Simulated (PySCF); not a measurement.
Constitutional and geometric isomers with formula C3H8Si. Gas-phase values, no solvent. One relaxed conformer stands for each flexible species; it need not be the lowest. Strings in code marks are SMILES.

The brightest of the four lowest singlets (TDA) from two functionals at the same geometries (PBE0-D3(BJ)/def2-TZVP), both in PySCF: PBE-D3(BJ)/def2-TZVP and ωB97X-D3(BJ)/def2-TZVP. Excitations are Tamm–Dancoff values on a coarser integration grid. The basis has no diffuse functions, so Rydberg states are missing or too high.

```csv
species,ωB97X-D3(BJ)/def2-TZVP (eV)
`C/C=[SiH]/C`,5.45
`C/C=[SiH]\C`,5.50
`CCC=[SiH2]` (C–C–C–Si torsion 119°),5.30
`C[C@@H]1C[SiH2]1`,6.67
`C[Si](C)=C`,5.94
`[SiH]1(C)CC1`,7.13
`C/C=C/[SiH3]`,7.51
`C/C=C\[SiH3]`,7.18
`C=C[SiH2]C` (C–C–Si–C torsion 120°),7.68
`[SiH3]CC=C` (C–C–C–Si torsion 106°),7.38
```

Q: What does PBE-D3(BJ)/def2-TZVP give for each?

A: 
- `C/C=[SiH]/C`: 5.33
- `C/C=[SiH]\C`: 5.39
- `CCC=[SiH2]` (C–C–C–Si torsion 119°): 5.20
- `C[C@@H]1C[SiH2]1`: 5.95
- `C[Si](C)=C`: 5.81
- `[SiH]1(C)CC1`: 6.33
- `C/C=C/[SiH3]`: 6.86
- `C/C=C\[SiH3]`: 6.55
- `C=C[SiH2]C` (C–C–Si–C torsion 120°): 6.51
- `[SiH3]CC=C` (C–C–C–Si torsion 106°): 6.70
Over these rows, drawn at random from the members with no instability flagged (it was tested for open shells, ions and some series alone), PBE minus ωB97X-D3(BJ): mean -0.51 eV, from -1.16 eV to -0.10 eV.
